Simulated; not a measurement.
Species: U V. Configuration: [Rn] 5f2.

Calculated with a radial shooting solver on a logarithmic mesh with Libxc functionals: non-relativistic Kohn-Sham, revPBE, spin-unpolarised, spherical densities, point nucleus; relativity is left out, which matters for an element this heavy.

Energy parts (hartree):
total: -25666.0181
kinetic: 25660.9237
electron-nucleus: -60756.5481
Hartree: 9863.7389
exchange-correlation: -434.1326

Orbitals (lengths in bohr, moments of r in powers of bohr):
orbital  occ.  eigenvalue (hartree)      <r>       <r^4>
1s          2             -3693.067  0.01644   3.278e-07
2s          2             -641.5369  0.06879  0.00005131
2p          6             -620.6810  0.05801  0.00003181
3s          2             -162.6479   0.1713    0.001652
3p          6             -152.4593   0.1625    0.001433
3d         10             -133.4393   0.1408   0.0009152
4s          2             -42.03372   0.3656     0.03202
4p          6             -37.33618   0.3651     0.03296
4d         10             -28.58484   0.3614     0.03438
4f         14             -16.47168   0.3486     0.03548
5s          2             -10.26836   0.7552      0.5645
5p          6              -8.45302   0.7873      0.6844
5d         10              -5.28338   0.8745       1.121
6s          2              -2.60671    1.631       12.19
6p          6              -2.06850    1.791       18.13
5f          2              -1.71677    1.220       5.528
6d          0              -1.25453    2.279       50.04
7s          0              -1.00320    3.362       209.9

The highest occupied level is 5f at -46.716 eV. The density falls to 0.001 e/bohr^3 at r = 3.50 bohr. Summed over all electrons, <r^2> = 50.17 bohr^2, which gives a Langevin (diamagnetic) susceptibility term of -39.7 x 10^-6 cm^3/mol.

Run time: the calculation behind this took 0.13 s on one thread of Arm Neoverse V2. The host was shared, so the time is rough.
